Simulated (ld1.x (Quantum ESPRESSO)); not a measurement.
## Plane-wave convergence, TM potential for cobalt (Co)

ld1.x (Quantum ESPRESSO) 7.5 input, shortened:

```
&input
   title='Co', zed=27., rel=1, dft='WC', iswitch=3,
   config='[Ar] 3d7 4s1 4p0'
 /
 &inputp
   pseudotype=2, tm=.true., lloc=1,
   nlcc=.false.
 /
3
3S  1  0   2.00   0.00  0.95  0.95  0.0
3D  3  2   7.00   0.00  1.15  1.15  0.0
3P  2  1   6.00   0.00  1.25  1.25  0.0
 &test
   configts(1)='3s2 3p6 3d7 4s1 4p0'
 /
```

Occupied shells without a wave of their own: 4s. They enter only through the test configuration that unscreens the potential.

The pseudo-atom Hamiltonian at the reference potential is diagonalised in spherical Bessel functions j_l(qr) that vanish at 20 bohr, with q² up to the cutoff. All-electron valence levels (Ry): 3s -8.1607, 4s -0.9382, 3d -1.2506, 3p -5.4693, 4p -0.5435.

Q: How do the lowest levels (Ry) of each channel move with the cutoff, and are there ghosts?

A:

```
cutoff (Ry)     s #1     s #2     d #1     d #2     p #1     p #2     f #1  Σ f·Δε (mRy)
          8  -7.0572  -0.8003  -0.2262  -0.0785  -2.1710  -0.3357  -0.0524       29320.6
         25  -7.7648  -0.9302  -0.2809  -0.0976  -4.7124  -0.4922  -0.0524       12143.8
         50  -8.0370  -0.9431  -0.4771  -0.1346  -5.4238  -0.5411  -0.0524        5944.8
        100  -8.1440  -0.9516  -1.1039  -0.1699  -5.4688  -0.5459  -0.0524        1065.1
        180  -8.1597  -0.9533  -1.2503  -0.1738  -5.4693  -0.5459  -0.0524           4.4
        400  -8.1607  -0.9534  -1.2506  -0.1738  -5.4693  -0.5459  -0.0524           0.0
```

Result: no extra level below or beside the all-electron valence levels (s, d, p, f tested); 10 mRy is reached at 180 Ry and 1 mRy at 300 Ry.

Its largest configuration-test error is -398 meV.

Time and hardware: the run behind this took 1.2 s of wall time on one thread (processor not recorded).
